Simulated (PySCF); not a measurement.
## Telling isomers of C₅H₉ClOSi apart by NMR

- σ from GIAO-PBE0/pcSseg-1
- coordinates at the GFN2-xTB level
- run in PySCF
- a single conformation, no relativistic terms, isolated molecule, equivalent nuclei averaged

Referencing at the same level of theory: ¹H (σ = 31.72 ppm) and ¹³C (σ = 186.93 ppm) against TMS. Where no couplings were computed, multiplicities follow the n + 1 count of equivalent neighbours, and m marks all less simple cases (inequivalent or close neighbours, rings, F or P nearby). Shifts are as computed. Against solution values, carbons near 30 ppm lie about +3 ppm off and those near 130 ppm about +5 ppm; carbons on Cl a further +6 ppm. Of 1309 compounds with measured shifts, 239 miss one by over three times the rms of a fit or turn the order of signals round; such compounds aren't used in these exercises. Carbons bonded to Cl come out too deshielded.

(1) Tabulate the signals of `C#C[Si@@H](Cl)[C@@H](C)OC`, `O=C(/C=C/Cl)CC[SiH3]`, `C[SiH2]/C=C(/Cl)C(C)=O` and their relative energies.

(2) What is the quickest way to tell C#C[Si@@H](Cl)[C@@H](C)OC from O=C(/C=C/Cl)CC[SiH3]?

(3) What is the quickest way to tell O=C(/C=C/Cl)CC[SiH3] from C[SiH2]/C=C(/Cl)C(C)=O?

(4) What is the quickest way to tell C#C[Si@@H](Cl)[C@@H](C)OC from C[SiH2]/C=C(/Cl)C(C)=O?

Results:

(1) 
```tsv
SMILES	carbon types	δC	δH	E rel. (kcal/mol)
C#C[Si@@H](Cl)[C@@H](C)OC	1×C 2×CH 2×CH3	105.4, 87.7, 77.9, 59.7, 16.7	5.14 (m, 1H), 3.50 (s, 3H), 3.25 (m, 1H), 2.13 (d, 1H), 1.45 (d, 3H)	12.9
O=C(/C=C/Cl)CC[SiH3]	1×C 2×CH 2×CH2	200.5, 153.9, 136.0, 44.5, 5.2	7.77 (d, 1H), 6.52 (d, 1H), 3.92 (t, 3H), 2.71 (t, 2H), 0.91 (m, 2H)	11.8
C[SiH2]/C=C(/Cl)C(C)=O	2×C 1×CH 2×CH3	202.5, 160.6, 148.4, 30.7, -7.1	7.40 (t, 1H), 4.51 (m, 2H), 2.55 (s, 3H), 0.23 (t, 3H)	0.0
```

Energies are electronic energies at PBE0/pcSseg-1 on these geometries, without zero-point or thermal terms, each for the one conformer computed, which needn't be the lowest.

(2) Both give the same number of carbon signals, but DEPT or the intensities differ. The first has an alkyne carbon (C) at 87.7 ppm, the second a ketone carbonyl carbon (C) at 200.5 ppm. Their most deshielded carbons lie at 105.4 and 200.5 ppm. In the proton spectra the most deshielded non-exchanging signals are 5.14 (m, 1H) and 7.77 (d, 1H).

(3) Both give the same number of carbon signals, but DEPT or the intensities differ. The first has an sp3 CH2 α to a carbonyl at 44.5 ppm, the second a methyl carbon α to a carbonyl (CH3) at 30.7 ppm. Their most deshielded carbons lie at 200.5 and 202.5 ppm.

(4) Both give the same number of carbon signals, but DEPT or the intensities differ. The first has an sp3 CH bonded to O and Si at 77.9 ppm, the second a ketone carbonyl carbon (C) at 202.5 ppm. Their most deshielded carbons lie at 105.4 and 202.5 ppm. In the proton spectra the most deshielded non-exchanging signals are 5.14 (m, 1H) and 7.40 (t, 1H).

Time and hardware: 3 timed runs behind this (PBE0/pcSseg-1 NMR shielding; inputs of 17 atoms) took 33 to 63 s of wall time each, on one thread of Arm Neoverse N1 or Arm Neoverse V2. The hosts were shared, so the times are rough.
